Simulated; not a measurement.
The americium ion Am59+, [Kr]. All-electron calculation, non-relativistic Kohn-Sham, PBE, spin-polarised, spherical densities, point nucleus. Program: a radial shooting solver on a logarithmic mesh with Libxc functionals. Every spin shell is full or empty, so the densities are truly spherical. Functionals are evaluated on that one density, not self-consistently. Rank these exchange functionals by their error against the exact value of the orbitals, and give that value: LDA, revPBE, OPTX, SOGGA, G96, EV93, APBE, revTPSS, Tao-Mo.

Answer. Exact: -319.031 hartree. From best to worst, with 100 (|E| - |E exact|)/|E exact| (equal figures are ties): EV93 -0.23, revPBE -0.23, APBE +0.31, G96 +0.45, Tao-Mo -0.82, revTPSS -0.95, OPTX +1.47, SOGGA -2.18, LDA -4.70.

Run time: the calculation behind this took 0.14 s (wall time) on one thread (processor not recorded).
